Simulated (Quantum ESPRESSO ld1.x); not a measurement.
Valence configurations of Es (all share [Rn]). Method: Dirac Kohn-Sham, PBE, spin-unpolarised, spherical densities, point nucleus; open shells fill j = l - 1/2 first; computed with ld1.x of Quantum ESPRESSO 7.5. Energies are relative to 5f11 7s2; eigenvalues in eV.

| valence | E (eV) | e(5f5/2) | e(5f7/2) | e(6d3/2) | e(7p1/2) | e(7s1/2) |
|---|---|---|---|---|---|---|
| 5f11 7s2 | 0.000 | -5.246 | -3.475 | - | - | -4.022 |
| 5f11.5 7s1.5 | 0.714 | -2.984 | -1.266 | - | - | -3.524 |
| 5f11 7s1.5 7p0.5 | 1.383 | -5.923 | -4.149 | - | -1.619 | -4.430 |
| 5f11 6d0.5 7s1.5 | 1.570 | -5.061 | -3.291 | -0.845 | - | -3.991 |
| 5f10.5 7s2 7p0.5 | 1.727 | -8.447 | -6.620 | - | -1.853 | -4.930 |
| 5f11 7s1 7p1 | 2.809 | -6.557 | -4.782 | - | -1.907 | -4.798 |
| 5f12 6d0.5 7s0.5 | 3.765 | -1.798 | -0.131 | -0.365 | - | -3.550 |
| 5f10 6d1 7s2 | 4.098 | -9.432 | -7.559 | -1.947 | - | -4.683 |
| 5f10 7s2 7p1 | 4.794 | -11.762 | -9.882 | - | -2.358 | -5.776 |

NIST lists [Rn] 5f11 7s2 as the ground configuration; this level of theory agrees among the configurations tried. The energies are those of spherical spin-averaged densities, not of single terms. No valid solution was reached for [Rn] 5f13.

Time and hardware: 10 timed runs behind this (1 unconverged or failed) lasted 0.95 to 3.3 s of wall time each (median 1 s), on one thread (processor not recorded).
